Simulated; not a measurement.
Born–Oppenheimer molecular dynamics of CH₇Al₂NSi (12 atoms, charge 0, multiplicity 1). It goes on from the last frame of an earlier run, with new velocities.

All numbers below come from an electronic-structure code, RKS CAM-B3LYP/STO-3G.

```yaml
ensemble: NVT, Langevin thermostat
time_step: 0.5 fs
steps_asked: 150
set_temperature: 300 K
friction: 0.005 /fs
seed: 929541
```

First frame:

```xyz
12
Properties=species:S:1:pos:R:3
N -1.962 2.039 1.640
Al -0.923 0.899 0.899
C -0.446 -0.997 0.937
Al 0.482 -0.106 -0.453
Si 1.862 -0.706 -2.147
H -1.904 3.006 1.336
H -2.723 1.921 2.354
H 0.162 -1.423 1.723
H -1.100 -1.764 0.595
H 2.022 0.439 -3.003
H 1.394 -1.770 -2.976
H 3.255 -0.929 -1.797
```

(1) What does the run give?

(2) What happens to the structure?

(3) How do temperature and energy run in time?

Results:

(1) All steps were run.

```
steps done                                               : 150
time covered                                             : 75 fs
mean temperature over the second half                    : 206 K
spread of the potential energy over the second half      : 4.2 meV per atom
mean potential energy of the second half above the start : 4.0 meV per atom
```

The mean temperature of the second half is 31 % below the set value. A run of 0.075 ps of so small a system gives no equilibrium averages. Limits of this set-up: minimal basis.

(2) The same pairs are bonded in the first frame and the last. Pairs count as bonded within 1.25 times the sum of covalent radii (0.12 Å more for H–H). The details hang on the random start.

(3) 
| time (fs) | T (K) | potential energy less start (eV) |
| --- | --- | --- |
| 0 | 275 | 0.000 |
| 3.5 | 257 | 0.067 |
| 7 | 261 | 0.052 |
| 10.5 | 263 | 0.015 |
| 14 | 219 | 0.050 |
| 17.5 | 188 | 0.053 |
| 21 | 140 | 0.114 |
| 24.5 | 136 | 0.145 |
| 28 | 253 | -0.018 |
| 31.5 | 277 | -0.070 |
| 35 | 218 | 0.035 |
| 38.5 | 206 | 0.071 |
| 42 | 180 | 0.066 |
| 45.5 | 189 | 0.090 |
| 49 | 230 | -0.003 |
| 52.5 | 185 | 0.049 |
| 56 | 154 | 0.110 |
| 59.5 | 251 | -0.050 |
| 63 | 280 | -0.058 |
| 66.5 | 218 | 0.052 |
| 70 | 212 | 0.075 |
| 73.5 | 178 | 0.119 |

Time of the run: 6.2 min on 1 thread of Arm Neoverse V1, on a shared host, peak memory 0.1 GiB.
